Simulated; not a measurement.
Q: Ra IV, 85 electrons, occupied as [Hg] 6p5. All-electron calculation, scalar-relativistic Kohn-Sham, exchange-only LDA, spin-polarised, spherical densities, finite nucleus; open shells are filled with parallel spins first (spin-orbit coupling, left out, can overturn this in heavy ions); Fermi nuclear charge, rms radius 5.7211 fm. Program: a radial shooting solver on a logarithmic mesh with Libxc functionals. Some entries of the table are withheld. Estimate them.

| orbital | occ. | eigenvalue (hartree) | <r> (bohr) |
|---|---|---|---|
| 1s up | 1 | -3824.253 | 0.01458 |
| 1s down | 1 | -3824.252 | 0.01458 |
| 2s up | 1 | -703.6192 | 0.06125 |
| 2s down | 1 | -703.6185 | 0.06125 |
| 2p up | 3 | -593.5831 | 0.05641 |
| 2p down | 3 | -593.5821 | 0.05641 |
| 3s up | 1 | -175.1555 | 0.1580 |
| 3s down | 1 | -175.1546 | 0.1580 |
| 3p up | 3 | -144.2280 | 0.1612 |
| 3p down | 3 | -144.2272 | 0.1612 |
| 3d up | 5 | -115.4090 | 0.1463 |
| 3d down | 5 | -115.4082 | 0.1463 |
| 4s up | 1 | -43.56523 | 0.3442 |
| 4s down | 1 | -43.56393 | 0.3442 |
| 4p up | 3 | -33.43851 | 0.3690 |
| 4p down | 3 | -33.43709 | 0.3690 |
| 4d up | 5 | -22.59143 | 0.3845 |
| 4d down | 5 | -22.58988 | 0.3845 |
| 4f up | 7 | -10.85900 | 0.3878 |
| 4f down | 7 | -10.85737 | 0.3878 |
| 5s up | 1 | -9.73979 | 0.7314 |
| 5s down | 1 | -9.73622 | 0.7313 |
| 5p up | 3 | -6.70281 | 0.8254 |
| 5p down | 3 | -6.69864 | 0.8251 |
| 5d up | 5 | -3.38180 | 0.9955 |
| 5d down | 5 | -3.37421 | 0.9936 |
| 6s up | 1 | -2.11141 | 1.649 |
| 6s down | 1 | -2.08360 | 1.645 |
| 6p up | 3 | -1.40494 | 2.002 |
| 6p down | 2 | -1.37372 | 2.004 |
| 6d up | 0 | -0.71493 | 2.848 |
| 7s up | 0 | -0.70281 | 3.578 |
| 6d down | 0 | -0.69057 | 2.890 |
| 7s down | 0 | -0.68859 | 3.618 |
| 5f up | 0 | -0.64673 | 1.924 |
| 5f down | 0 | -0.62305 | 1.926 |
| 7p up | 0 | (1) | 4.375 |
| 7p down | 0 | (2) | 4.432 |

A: 
(1) 7p up eigenvalue (hartree): -0.51743
(2) 7p down eigenvalue (hartree): -0.50853

The calculation behind this took 0.34 s of wall time on one thread of Intel Xeon Platinum 8488C. The host was shared with other jobs.
